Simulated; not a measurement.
Computed with an electronic-structure code on PBE0-D4/def2-TZVP structures; ΔE is electronic, products minus reactants. CCSD(T)/CBS adds triple-zeta CCSD(T) − MP2 to the extrapolated MP2 energy (def2 sets, frozen cores). This one scheme is used for every species. DFT in def2-TZVPP. B3LYP here is the variant with VWN-RPA as its local correlation; programs differ in this. One conformer a species, not always the lowest.

Consider the hydrogenolysis of a C–B bond: `BS/C=C/BC` + H₂ → `BSC=C` + `BC`.

`BS/C=C/BC`:

Z-matrix (Å, degrees):
```
C
B 1 1.560
H 1 1.097 2 109.1
H 1 1.092 2 117.0 3 -123.1
H 1 1.097 2 109.2 3 113.6
C 2 1.543 1 124.9 3 123.0
H 2 1.202 1 117.6 3 -57.0
C 6 1.340 2 122.1 1 0.1
H 6 1.089 2 120.4 1 -179.9
S 8 1.749 6 123.3 2 180.0
H 8 1.086 6 122.1 2 -0.0
B 10 1.763 8 104.3 6 -180.0
H 12 1.191 10 116.3 8 -180.0
H 12 1.192 10 120.4 8 -0.0
```

H₂:

Cartesian coordinates in Å:
```
H -0.303 0.091 0.197
H 0.303 -0.091 -0.197
```

`BSC=C`:

Cartesian coordinates in Å:
```
B 1.306 -0.973 1.339
S 0.274 -1.154 -0.070
C -0.391 0.447 -0.348
C -1.232 0.703 -1.339
H 1.421 0.085 1.879
H 1.865 -1.958 1.707
H -0.064 1.212 0.348
H -1.556 -0.066 -2.032
H -1.624 1.703 -1.483
```

`BC`:

```xyz
7

B    -0.840   -0.028   -0.257
C     0.636   -0.057    0.208
H    -1.123   -0.147   -1.416
H    -1.727    0.181    0.521
H     1.316   -0.616   -0.437
H     0.949    1.000    0.128
H     0.789   -0.332    1.253
```

```tsv
level	ΔE (kJ/mol)	difference from CCSD(T)/CBS
r2SCAN-D4	22.2	6.5
PBE0-D4	18.7	3.0
B3LYP-D4	17.2	1.5
ωB97X-V	10.7	-5.0
ωB97M-V	13.3	-2.4
PBE	17.8	2.1
SCS-MP2/def2-TZVPP	13.4	-2.3
CCSD/def2-TZVPP	7.9	-7.8
CCSD(T)/def2-TZVPP	14.4	-1.3
MP2/def2-QZVPP	22.6	6.9
CCSD(T)/CBS	15.7	0
```

Largest T1 diagnostic among the species: 0.014.

The D4 term adds +10.5 kJ/mol with B3LYP and +6.1 kJ/mol with PBE0; it sums over pairs of atoms, weighted by their polarisabilities, and B3LYP, whose exchange is more repulsive, gets the larger term. In def2-TZVPP, CCSD(T) changes the Hartree–Fock value by +26.8 kJ/mol (the triples alone add +6.5 kJ/mol) and MP2 changes it by +34.2 kJ/mol. From PBE to PBE0 (25 % exact exchange), in def2-TZVPP and without D4, ΔE moves by −5.2 kJ/mol.

CCSD(T)/CBS has its own doubt, a few kJ/mol and more with outer-core shells, so smaller differences from it don't rank the levels.

Wall-clock times of runs on species here (2 to 14 atoms): PBE0-D4/def2-TZVPP single point (4 runs), 0.05 to 3.6 s each on 2 to 4 threads; B3LYP-D4/def2-TZVPP single point (4 runs), 0.1 to 6 s each on 2 to 4 threads; CCSD(T)/def2-QZVPP single point (2 runs), 0.15 to 6.5 s each on 2 threads, plus one NVIDIA H100 GPU for one of the runs; wB97M-V/def2-TZVPP single point (4 runs), 0.15 to 12 s each on 2 to 4 threads; MP2/def2-QZVPP single point (2 runs), 18 to 38 s each on 2 to 4 threads; PBE0-D4/def2-TZVP vibrational analysis (3 runs), 0.15 s to 1.8 min each on 2 threads. The processor was AMD EPYC 7B13 (where recorded). Some hosts and some GPUs were shared, so the times are rough. The program was a development build.
